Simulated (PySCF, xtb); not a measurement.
Bi(F)2(Et) (C₂H₅BiF₂), SMILES C[CH2][Bi]([F])[F].

GFN2-xTB run with xtb at its own geometry gives an orbital gap of 5.58 eV and a dipole moment of 6.18 D.

Geometry: PBE0-D3(BJ)/def2-SVP. The structure was generated by enumeration; whether it is a known compound was not checked. The def2 effective core potentials stand for the cores of Bi; spin–orbit coupling is left out. The values are those of a single conformer.

### Question
What does PBE/def2-TZVP (PySCF) give? (Estimate from the structure and the level; the computed values follow.)

### Answer
gap 4.11 eV (levels -6.33 and -2.22 eV), dipole 4.13 D.
